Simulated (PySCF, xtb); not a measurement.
C₃H₈GeO, SMILES C/C=C/[O][GeH3]. The values are those of a single conformer.

Harmonic wavenumbers (cm⁻¹) from GFN2-xTB run with xtb 6.7.1 at its own minimum, in rising order: 45, 93, 103, 167, 275, 286, 371, 562, 597, 641, 730, 752, 788, 827, 954, 984, 1041, 1129, 1146, 1247, 1305, 1404, 1480, 1489, 1727, 1928, 1985, 2106, 2985, 2994, 3011, 3039, 3084.

Problem. What does PBE-D3(BJ)/def2-SVP (PySCF) give at its own minimum? (An estimate is asked for; the answer gives what the named calculation found.)

Solution. 47, 81, 122, 203, 278, 303, 404, 596, 624, 720, 786, 816, 831, 848, 907, 912, 1006, 1104, 1183, 1231, 1304, 1350, 1398, 1416, 1699, 2070, 2079, 2134, 2946, 3002, 3008, 3048, 3095. Paired by order, the mean absolute difference is 38 cm⁻¹ and the zero-point energies are 59.0 and 59.4 kcal/mol.
